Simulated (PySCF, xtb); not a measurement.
C5H6O, SMILES C=C[C@H]1C=CO1. Other conformers were not sampled.

Harmonic wavenumbers (cm⁻¹) from xtb 6.7.1 with GFN2-xTB at its own minimum, in rising order: 82, 197, 242, 436, 576, 658, 693, 824, 882, 906, 935, 960, 999, 1016, 1031, 1091, 1114, 1171, 1213, 1271, 1280, 1395, 1634, 1712, 2924, 3062, 3111, 3141, 3142, 3205.

Q: What does PBE-D3(BJ)/def2-SVP (PySCF) give at its own minimum? (Estimate from the structure and the level; the computed values follow.)

A: 124, 214, 254, 443, 572, 645, 659, 847, 861, 891, 906, 909, 975, 988, 1025, 1056, 1129, 1132, 1242, 1260, 1293, 1370, 1587, 1674, 2972, 3077, 3090, 3146, 3189, 3228. Paired by order, the mean absolute difference is 25 cm⁻¹ and the zero-point energies are 58.5 and 58.3 kcal/mol.
